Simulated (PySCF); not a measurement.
**NMR problem set**

PySCF 2.14.0 with density-fitted response routines calculation with GIAO PBE0/pcSseg-1 shieldings and structure optimised with GFN2-xTB; no relativistic terms, gas phase, one computed conformer, averaged over atoms made equivalent by symmetry, fast rotation or ring inversion.

Shifts are taken against calculated references (same method and geometry level): TMS for 1H (31.72 ppm) and 13C (186.93 ppm). Splittings of carbon signals by F and P are missing where no couplings were computed. Where no couplings were computed, multiplicities follow the n + 1 count of equivalent neighbours, and m marks all less simple cases (inequivalent or close neighbours, rings, F or P nearby). Shifts are as computed. Against solution values, carbons near 30 ppm lie about +3 ppm off and those near 130 ppm about +5 ppm (rms about the fit 2.1 ppm; single classes can miss by 10 ppm). Of 1328 compounds with measured shifts, 309 miss one by over three times the rms of a fit or turn the order of signals round; such compounds aren't used in these exercises. Signals without a measured value on file couldn't be tested in this way; 1H shifts scatter by 0.2 ppm about their fit, and single ones miss by 0.5 ppm.

Task: C5H8F3N. 1H NMR (400 MHz, computed): δ 3.61 (m, 2H), 2.24 (s, 3H), 1.79 (s, 3H). 13C{1H} NMR (computed): δ 176.7 (C), 134.8 (C), 56.9 (CH2), 33.7 (CH3), 19.0 (CH3). Give a structure.

Result: SMILES CC(C)=NCC(F)(F)F. The formula gives 1 degree of unsaturation (no ring in the answer). 5 carbon signals for 5 carbons: no two carbons are equivalent. Carbon types of the structure: 2 × C, 1 × CH2, 2 × CH3, which accounts for all hydrogens. δC 176.7: C=N carbon. δC 134.8: CF3 carbon; 3 electronegative neighbours deshield it. δC 56.9: sp3 CH2 bonded to N; deshielded by the electronegative neighbour. δC 33.7, 19.0: methyl carbon; saturated and bonded to C and H only.

The data come from this structure; uniqueness wasn't tested.

Task: C5H12Si2. 1H NMR (500 MHz, computed): δ 5.92 (m, 1H), 5.31 (m, 1H), 5.17 (m, 1H), 4.83 (m, 2H), 4.63 (m, 2H), 2.32 (m, 2H), 1.43 (m, 1H), 0.48 (m, 1H), 0.42 (m, 1H). 13C{1H} NMR (computed): δ 149.9 (CH), 120.0 (CH2), 40.0 (CH2), 18.8 (CH), -10.4 (CH2). Identify the compound.

Result: `C=CCC1[SiH2]C[SiH2]1`. Rings plus π bonds: 2 (1 ring in the answer). 5 carbon signals for 5 carbons: no two carbons are equivalent. Carbon types of the structure: 2 × CH, 3 × CH2, leaving 4 H on heteroatoms. δC 149.9: alkene CH; an sp2 carbon of a C=C bond. δC 120.0: terminal =CH2 carbon; an sp2 carbon of a C=C bond. δH 5.31, 5.17: hydrogen on a terminal =CH2 carbon; a vinylic proton, deshielded by the sp2 carbon and the C=C anisotropy. δH 0.48, 0.42: hydrogen on an sp3 CH2 bonded to 2 Si; an electropositive neighbour shields it, as in TMS itself.

The data come from this structure; uniqueness wasn't tested.

Of two timed runs behind this (PBE0/pcSseg-1 NMR shielding; inputs of 17 to 19 atoms), the shorter took 26 s of wall time and the longer 48 s, on one thread of Arm Neoverse N1 or Arm Neoverse V2. The hosts were shared with other jobs, which can slow a run.
